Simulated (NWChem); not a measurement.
|  | SMILES | formula | geometry optimised at |
|---|---|---|---|
| A | [ZnH][Cl] | ZnHCl | PBE0/def2-SVP |
| B | [Cl][Zn][Br] | ZnBrCl | PBE0/def2-SVP |
| C | [F][Zn][Cl] | ZnClF | PBE0/def2-SVP |
| D | [Cl][Zn][I] | ZnICl | PBE0/def2-SVP |

Q: Rank by static isotropic polarisability, lowest first, as NWChem gives it at PBE/def2-SVPD; def2 core potentials past Kr.

A: C (36.8 bohr³), A (41.0 bohr³), B (61.6 bohr³), D (76.9 bohr³)
